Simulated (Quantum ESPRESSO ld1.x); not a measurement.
Values are calculated unless marked as measured or tabulated.
Te+, configuration [Kr] 4d9.5 5s2 5p3 6p0.5 (fractional occupations, a model configuration). Code: ld1.x of Quantum ESPRESSO 7.5. Model: scalar-relativistic Kohn-Sham, LDA (Slater exchange, Perdew-Zunger correlation), spin-polarised, spherical densities, point nucleus; open shells are filled with parallel spins first.

Normalised radial functions P(r) = r R(r), r in bohr:

| r | 4d down | 5s up |
|---|---|---|
| 0.001319 | 0.0000 | 0.0295 |
| 0.001816 | 0.0000 | 0.0385 |
| 0.002481 | 0.0000 | 0.0495 |
| 0.003416 | 0.0001 | 0.0631 |
| 0.004667 | 0.0002 | 0.0782 |
| 0.006376 | 0.0005 | 0.0942 |
| 0.00878 | 0.0012 | 0.1088 |
| 0.012 | 0.0028 | 0.1169 |
| 0.01652 | 0.0067 | 0.1117 |
| 0.02257 | 0.0151 | 0.0846 |
| 0.03083 | 0.0330 | 0.0285 |
| 0.04246 | 0.0703 | -0.0574 |
| 0.058 | 0.1380 | -0.1464 |
| 0.07988 | 0.2530 | -0.1908 |
| 0.1091 | 0.4068 | -0.1267 |
| 0.1491 | 0.5578 | 0.0556 |
| 0.2053 | 0.5993 | 0.2511 |
| 0.2805 | 0.3939 | 0.2432 |
| 0.3863 | -0.1124 | -0.0580 |
| 0.5277 | -0.7156 | -0.3868 |
| 0.7209 | -1.0897 | -0.3400 |
| 0.9928 | -1.0288 | 0.1642 |
| 1.356 | -0.6718 | 0.6843 |
| 1.868 | -0.2967 | 0.8233 |
| 2.552 | -0.0873 | 0.5713 |
| 3.486 | -0.0151 | 0.2396 |
| 4.801 | -0.0012 | 0.0541 |
| 6.558 | 0.0000 | 0.0062 |
| 9.032 | 0.0000 | 0.0003 |
| 12.34 | 0.0000 | 0.0000 |
| 16.86 | 0.0000 | 0.0000 |

4d down: eigenvalue -56.143 eV, 1 radial node at r = 0.364 bohr, <r> = 0.958 bohr, 90 % of the charge inside 1.46 bohr. 5s up: eigenvalue -27.877 eV, 4 radial nodes at r = 0.0346, 0.137, 0.368, 0.910 bohr, <r> = 1.97 bohr, 90 % of the charge inside 2.85 bohr.

The run behind this needed 1.7 s of wall time on one thread (processor not recorded).
